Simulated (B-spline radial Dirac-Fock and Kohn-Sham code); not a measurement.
How the binding energies of Db²⁹⁺ add up

System: dubnium as Db²⁹⁺ in the configuration [Xe] 4f14 5d8 (predicted ground configuration); nuclear rms radius 5.9599 fm (A = 268).

Input of the calculation (task.json; shells as n, l, electrons):

```json
{"items": [{
  "Z": 105,
  "q": 29,
  "cfg": [[1, 0, 2], [2, 0, 2], [2, 1, 6], [3, 0, 2], [3, 1, 6], [3, 2, 10], [4, 0, 2], [4, 1, 6], [4, 2, 10], [4, 3, 14], [5, 0, 2], [5, 1, 6], [5, 2, 8]],
  "A": 268,
  "rrms": 5.9599,
  "do": ["binding"]
}]}
```

Launch: `python xray_run.py task.json out`

Calculated with a radial atomic solver, using ΔSCF Dirac-Fock with Breit, self-energy and vacuum polarisation, finite nucleus, configuration average. Electron correlation is not included. Energies are counted from the vacuum level. Subshells whose hole state is unreliable or did not converge are left out.

All terms are in eV, carry their sign (relaxation lowers the binding energy) and add up to the binding energy; ⟨r⟩ is the mean radius of the orbital in the initial state.

| subshell | −ε (Koopmans) | relaxation | Gaunt | retardation | self-energy | vacuum polarisation | binding energy | ⟨r⟩ (bohr) |
| --- | --- | --- | --- | --- | --- | --- | --- | --- |
| K | 162860.2 | -105.42 | -855.30 | 83.36 | -600.33 | 186.04 | 161568.5 | 0.011 |
| L1 | 32965.9 | -57.08 | -113.27 | 9.42 | -108.62 | 33.41 | 32729.8 | 0.045 |
| L2 | 31959.2 | -64.21 | -187.83 | 15.33 | -18.22 | 6.48 | 31710.8 | 0.036 |
| L3 | 24382.1 | -54.62 | -108.92 | 28.09 | -10.04 | -0.90 | 24235.7 | 0.048 |
| M1 | 9365.2 | -27.71 | -24.29 | 2.20 | -25.45 | 8.01 | 9297.9 | 0.119 |
| M2 | 8899.3 | -29.69 | -39.17 | 2.50 | -4.99 | 1.74 | 8829.7 | 0.111 |
| M3 | 7077.7 | -24.72 | -22.25 | 6.02 | -2.87 | -0.29 | 7033.6 | 0.133 |
| N1 | 3194.8 | -8.98 | -6.43 | 0.61 | -7.18 | 2.28 | 3175.1 | 0.256 |
| N2 | 2974.1 | -9.32 | -10.25 | 0.64 | -1.29 | 0.49 | 2954.4 | 0.252 |
| N3 | 2458.5 | -7.13 | -5.37 | 1.60 | -0.72 | -0.10 | 2446.8 | 0.291 |
| N6 | 1574.8 | -8.34 | -0.68 | -0.05 | 0.42 | -0.08 | 1566.1 | 0.274 |
| N7 | 1549.4 | -8.02 | -0.09 | -0.04 | 0.33 | -0.08 | 1541.5 | 0.279 |
| O1 | 1345.1 | -1.55 | -1.97 | 0.19 | -2.17 | 0.69 | 1340.2 | 0.502 |
| O2 | 1244.5 | -1.55 | -2.98 | 0.18 | -0.37 | 0.14 | 1239.9 | 0.510 |
| O3 | 1089.9 | -1.10 | -1.56 | 0.50 | -0.20 | -0.03 | 1087.5 | 0.573 |
| O4,5 | 922.1 | -0.97 | -0.72 | 0.11 | 0.09 | -0.03 | 920.6 | 0.613 |

For the deepest level, K (1s), the Breit terms make up -0.478 % of the binding energy, QED -0.256 % and orbital relaxation -0.065 %.

Spin-orbit splittings: 2p 7475.0 eV, 3p 1796.0 eV, 4p 507.6 eV, 4f 24.61 eV, 5p 152.4 eV.

Going to the tabulated ground configuration of the next ion removes an electron from O4,5 (5d), computed at 920.6 eV. NIST lists 908 ± 4 eV as the ionisation energy of this species (theoretical), -12.57 eV from the computed value. Where a p, d or f shell is open in either ion the computed value averages over both j values and all terms, while the table refers to the lowest levels; that difference holds spin-orbit splitting (largest in heavy or highly charged ions), term energies where several electrons share open shells, and correlation, and it can reach 10 % or more.
